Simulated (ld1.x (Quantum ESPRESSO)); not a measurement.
## Configuration tests for fluorine (PAW)

ld1.x (Quantum ESPRESSO) 7.5 input, shortened:

```
&input
   title='F', zed=9., rel=0, dft='PBESOL', iswitch=3,
   config='[He] 2s2 2p5'
 /
 &inputp
   pseudotype=3, lpaw=.true., tm=.true., lloc=-1, rcloc=0.70,
   nlcc=.false.,
   which_augfun='PSQ', rmatch_augfun_nc=.true.
 /
4
2S  1  0   2.00   0.00  0.60  0.75  0.0
2S  1  0   0.00  -1.45  0.60  0.75  0.0
2P  2  1   5.00   0.00  1.40  1.80  0.0
2P  2  1   0.00  -0.30  1.40  1.80  0.0
 &test
   configts(1)='2s2 2p5'
 /
```

Energies are relative to the spin-unpolarised reference configuration 2s2 2p5; without spin polarisation the order of configurations can differ from experiment.

```
valence configuration  charge  ΔE all-electron (eV)  error AE − PS (meV)
              2s2 2p4      +1                19.328                  -11
              2s2 2p3      +2                57.616                  -71
              2s2 2p2      +3               118.110                 -197
              2s1 2p6       0                18.607                 -0.2
            2s2 2p4.5    +0.5                 7.516                 -1.8
              2s1 2p5      +1                38.220                 -8.0
              2s2 2p1      +4               203.699                 -295
```

Levels in the configuration 2s1 2p6:

| level | all-electron (eV) | pseudo (eV) |
| --- | --- | --- |
| 2s | -30.121 | -30.120 |
| 2p | -11.488 | -11.486 |

Time and hardware: the run behind this took 1 s of wall time on one thread (processor not recorded).
